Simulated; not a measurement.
The zirconium ion Zr+, 39 electrons, occupied as [Kr] 4d1.5 5s1 6s0.5 (fractional occupations, a model configuration).

All-electron calculation, scalar-relativistic Kohn-Sham, exchange-only PBE, spin-polarised, spherical densities, finite nucleus; open shells are filled with parallel spins first (spin-orbit coupling, left out, can overturn this in heavy ions); Fermi nuclear charge, rms radius 4.2694 fm. Program: a radial shooting solver on a logarithmic mesh with Libxc functionals.

Energy parts (eV):
total: -97857.743
kinetic: 100666.479
electron-nucleus: -235338.684
Hartree: 39853.705
exchange: -3039.243

Orbitals (lengths in bohr, moments of r in powers of bohr; r(90%) holds 90 % of the orbital's charge):
[
 {"orbital": "1s up", "occ.": "1", "eigenvalue (eV)": "-17834.86", "<r^4>": "8.871e-06", "r(90%)": "0.0664"},
 {"orbital": "1s down", "occ.": "1", "eigenvalue (eV)": "-17834.84", "<r^4>": "8.871e-06", "r(90%)": "0.0664"},
 {"orbital": "2s up", "occ.": "1", "eigenvalue (eV)": "-2478.974", "<r^4>": "0.001674", "r(90%)": "0.251"},
 {"orbital": "2s down", "occ.": "1", "eigenvalue (eV)": "-2478.835", "<r^4>": "0.001674", "r(90%)": "0.251"},
 {"orbital": "2p up", "occ.": "3", "eigenvalue (eV)": "-2211.739", "<r^4>": "0.001202", "r(90%)": "0.231"},
 {"orbital": "2p down", "occ.": "3", "eigenvalue (eV)": "-2211.634", "<r^4>": "0.001202", "r(90%)": "0.231"},
 {"orbital": "3s up", "occ.": "1", "eigenvalue (eV)": "-413.5131", "<r^4>": "0.09065", "r(90%)": "0.679"},
 {"orbital": "3s down", "occ.": "1", "eigenvalue (eV)": "-413.4157", "<r^4>": "0.09060", "r(90%)": "0.679"},
 {"orbital": "3p up", "occ.": "3", "eigenvalue (eV)": "-326.4852", "<r^4>": "0.1021", "r(90%)": "0.700"},
 {"orbital": "3p down", "occ.": "3", "eigenvalue (eV)": "-326.3783", "<r^4>": "0.1020", "r(90%)": "0.700"},
 {"orbital": "3d up", "occ.": "5", "eigenvalue (eV)": "-183.6426", "<r^4>": "0.1220", "r(90%)": "0.728"},
 {"orbital": "3d down", "occ.": "5", "eigenvalue (eV)": "-183.4905", "<r^4>": "0.1216", "r(90%)": "0.728"},
 {"orbital": "4s up", "occ.": "1", "eigenvalue (eV)": "-63.8209", "<r^4>": "4.246", "r(90%)": "1.77"},
 {"orbital": "4s down", "occ.": "1", "eigenvalue (eV)": "-62.7560", "<r^4>": "4.128", "r(90%)": "1.76"},
 {"orbital": "4p up", "occ.": "3", "eigenvalue (eV)": "-41.7795", "<r^4>": "7.365", "r(90%)": "2.03"},
 {"orbital": "4p down", "occ.": "3", "eigenvalue (eV)": "-40.4981", "<r^4>": "7.049", "r(90%)": "2.01"},
 {"orbital": "4d up", "occ.": "1.5", "eigenvalue (eV)": "-12.4803", "<r^4>": "51.07", "r(90%)": "3.30"},
 {"orbital": "5s up", "occ.": "1", "eigenvalue (eV)": "-11.9006", "<r^4>": "221.3", "r(90%)": "4.77"},
 {"orbital": "4d down", "occ.": "0", "eigenvalue (eV)": "-10.5970", "<r^4>": "46.03", "r(90%)": "3.21"},
 {"orbital": "5p up", "occ.": "0", "eigenvalue (eV)": "-7.8189", "<r^4>": "528.8", "r(90%)": "5.94"},
 {"orbital": "6s up", "occ.": "0.5", "eigenvalue (eV)": "-4.0296", "<r^4>": "5595", "r(90%)": "10.7"},
 {"orbital": "5d up", "occ.": "0", "eigenvalue (eV)": "-3.3564", "<r^4>": "4623", "r(90%)": "10.3"}
]

The highest occupied level is 6s up at -4.030 eV. The configuration is held as typed, so some empty levels lie below it. The electron density at the nucleus is 7.611e+04 e/bohr^3 (large components only). Summed over all electrons, <r^2> = 72.19 bohr^2, which gives a Langevin (diamagnetic) susceptibility term of -57.2 x 10^-6 cm^3/mol. The density falls to 0.001 e/bohr^3 at r = 4.36 bohr. The spin density at the nucleus is 12.55 e/bohr^3 (1s 0.08, 2s -0.20, 3s 0.12, 4s -1.50, 5s 12.68, 6s 1.36).

The run behind this took 0.23 s on one thread of Arm Neoverse V2. The host was shared with other jobs, which can slow a run.
